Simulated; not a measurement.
Input (wB97M-V/def2-TZVPD):

Input:
```yaml
crystal:
  periodic: [false, false, false]
  atoms:
    - {symbol: C, position_ang: [3.01284702, 0.40168678, 0.10285175]}
    - {symbol: C, position_ang: [1.61985373, -0.05815493, 0.52044288]}
    - {symbol: C, position_ang: [0.64394957, -0.14381939, -0.67490979]}
    - {symbol: C, position_ang: [-0.71958633, -0.60064488, -0.30084377]}
    - {symbol: C, position_ang: [-1.71224266, 0.30931990, 0.32100608]}
    - {symbol: O, position_ang: [-3.06395417, -0.05174311, 0.03088677]}
    - {symbol: H, position_ang: [3.45170933, -0.28594996, -0.62401991]}
    - {symbol: H, position_ang: [3.68684095, 0.45613397, 0.95959547]}
    - {symbol: H, position_ang: [2.97809240, 1.39170371, -0.35805076]}
    - {symbol: H, position_ang: [1.21016423, 0.62794243, 1.26698963]}
    - {symbol: H, position_ang: [1.67768325, -1.03852123, 1.00131443]}
    - {symbol: H, position_ang: [1.07508579, -0.81873925, -1.42071422]}
    - {symbol: H, position_ang: [0.58986119, 0.84845293, -1.13888260]}
    - {symbol: H, position_ang: [-0.93535297, -1.66335778, -0.26011572]}
    - {symbol: H, position_ang: [-1.50976179, 1.34750783, 0.01957351]}
    - {symbol: H, position_ang: [-1.65182883, 0.28530604, 1.41745242]}
    - {symbol: H, position_ang: [-3.12978802, -0.18685879, -0.92151944]}
basis:
  gaussian:
    orbitals: def2-TZVPD
hamiltonian:
  xc: {name: wB97M-V}
magnetization: {spin_polarized: true, initial_magnetization: 1}
output: {forces: true}
```

Output:

```
Functional definition: wB97M-V
integrals: 0.40 GiB planned
1615 factors; their error is unknown
integrals: 0.44 GiB planned
666 factors; integrals over basis functions are off by at most 9.8e-6 eV
0.53 GiB of the device are held for the grids
2.37 GiB of device memory are held for the factors and their scratch space
mean field: 3.74 GiB planned
mean field evaluation 1: about -7401.7419 eV, gradient 4.1e1 eV
mean field evaluation 2: about -7404.3926 eV, gradient 3.5e1 eV
mean field evaluation 4: about -7409.0080 eV, gradient 2.0e0 eV
mean field evaluation 8: about -7409.0455 eV, gradient 1.7e-1 eV
mean field evaluation 16: about -7408.9918 eV, gradient 8.3e-3 eV
mean field -7408.99178426 eV, -272.2754260767 hartree, gradient 4.3e-5 eV, S^2 0.753726; 0 other end points of the search recorded, 0 dependent functions left out
the calculation of the forces begins
reference -7408.99186084 eV, -272.2754288910 hartree; 25, 24 occupied and 299, 300 virtual orbitals, 1615 factors
Total energy: -7408.99186084 eV, -272.2754288910 hartree
Atom 0 at     3.012847     0.401687     0.102852 Å, force    -0.042812    -0.010100    -0.003217 eV/Å
Atom 1 at     1.619854    -0.058155     0.520443 Å, force    -0.040934    -0.009300    -0.055594 eV/Å
Atom 2 at     0.643950    -0.143819    -0.674910 Å, force     0.091978     0.037160     0.048886 eV/Å
Atom 3 at    -0.719586    -0.600645    -0.300844 Å, force    -0.004270    -0.043047     0.044490 eV/Å
Atom 4 at    -1.712243     0.309320     0.321006 Å, force    -0.059517     0.022256    -0.012945 eV/Å
Atom 5 at    -3.063954    -0.051743     0.030887 Å, force     0.113937     0.010925    -0.053189 eV/Å
Atom 6 at     3.451709    -0.285950    -0.624020 Å, force    -0.019105     0.009954     0.015509 eV/Å
Atom 7 at     3.686841     0.456134     0.959595 Å, force    -0.023871    -0.002494    -0.025546 eV/Å
Atom 8 at     2.978092     1.391704    -0.358051 Å, force    -0.008767    -0.021509     0.009852 eV/Å
Atom 9 at     1.210164     0.627942     1.266990 Å, force    -0.001025    -0.000790    -0.007210 eV/Å
Atom 10 at     1.677683    -1.038521     1.001314 Å, force    -0.000574     0.010560    -0.009953 eV/Å
Atom 11 at     1.075086    -0.818739    -1.420714 Å, force    -0.005377     0.006815     0.013881 eV/Å
Atom 12 at     0.589861     0.848453    -1.138883 Å, force    -0.003508    -0.001581     0.007591 eV/Å
Atom 13 at    -0.935353    -1.663358    -0.260116 Å, force    -0.003557     0.020412    -0.010818 eV/Å
Atom 14 at    -1.509762     1.347508     0.019574 Å, force    -0.011893    -0.037570     0.002936 eV/Å
Atom 15 at    -1.651829     0.285306     1.417452 Å, force     0.012713    -0.005046    -0.033948 eV/Å
Atom 16 at    -3.129788    -0.186859    -0.921519 Å, force     0.006584     0.013355     0.069275 eV/Å
Dipole moment:     0.369867     0.029101    -0.169825 e Å
```

It need not be the lowest isomer of its formula.
